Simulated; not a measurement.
**Two structures, one formula**

The two ends of one reaction step of CH₄Cl₂Si, closed shell (PBE0-D4/def2-TZVP).

A:

Si1  (-0.552, 0.988, 0.458)
Cl2  (-0.423, -2.635, -1.120)
C3  (0.913, 0.324, -0.074)
H4  (-0.011, -1.466, -0.692)
H5  (-1.490, 1.748, -0.384)
Cl6  (-1.294, 0.713, 2.316)
H7  (1.263, 0.544, -1.077)
H8  (1.595, -0.215, 0.572)
(Å)

B:

```json
{"atom": "Si1", "x (Å)": "-0.8129", "y (Å)": "0.0792", "z (Å)": "0.0832"}
{"atom": "Cl2", "x (Å)": "-1.6188", "y (Å)": "-1.8009", "z (Å)": "-0.0361"}
{"atom": "C3", "x (Å)": "1.0053", "y (Å)": "0.0015", "z (Å)": "-0.2333"}
{"atom": "H4", "x (Å)": "1.1960", "y (Å)": "-0.4004", "z (Å)": "-1.2312"}
{"atom": "H5", "x (Å)": "-1.5430", "y (Å)": "0.9332", "z (Å)": "-0.8761"}
{"atom": "Cl6", "x (Å)": "-1.1603", "y (Å)": "0.8280", "z (Å)": "1.9586"}
{"atom": "H7", "x (Å)": "1.4409", "y (Å)": "1.0013", "z (Å)": "-0.1669"}
{"atom": "H8", "x (Å)": "1.4929", "y (Å)": "-0.6418", "z (Å)": "0.5018"}
```

Basis: def2-TZVPP; cores frozen in the correlated methods. B3LYP uses VWN-RPA correlation.

Which structure is lower at CCSD(T), and by how much? (An estimate is asked for; the value comes from the calculation.)

The calculation gives: B, by 3.311 eV (electronic energy, against the other). By their contacts, A is a complex of CH₃ClSi ([CH2][SiH][Cl]) + HCl and B is CH₄Cl₂Si ([CH3][SiH]([Cl])[Cl]).

All methods give the same order:

| method | E(B) − E(A) (eV) |
| --- | --- |
| SPW92 | -3.241 |
| PBE-D4 | -3.145 |
| BLYP-D4 | -3.021 |
| r2SCAN-D4 | -3.349 |
| B97M-V | -3.357 |
| PBE0-D4 | -3.378 |
| B3LYP-D4 | -3.231 |
| r2SCAN0-D4 | -3.494 |
| BHLYP-D4 | -3.495 |
| CAM-B3LYP-D4 | -3.370 |
| wB97X-V | -3.504 |
| wB97M-V | -3.413 |
| B2PLYP | -3.292 |
| PBE-QIDH | -3.518 |
| RPA on PBE | -3.215 |
| HF | -3.652 |
| MP2 | -3.398 |
| CCSD | -3.383 |
| CCSD(T) | -3.311 |

T1 diagnostic: at most 0.011.

Labels in which every atom is bracketed show which atoms are joined, not bond orders.

For scale, one of the runs: CCSD(T)/def2-TZVPP, 213 basis functions, launched by `dft run in.yaml --threads 4 --pin off --events-out ev --progress --plain --max-ram 9574MiB`. The run took 33 s on 4 CPU threads of an Intel Xeon Platinum 8375C (shared host), with 2.7 GiB of host memory at its peak.
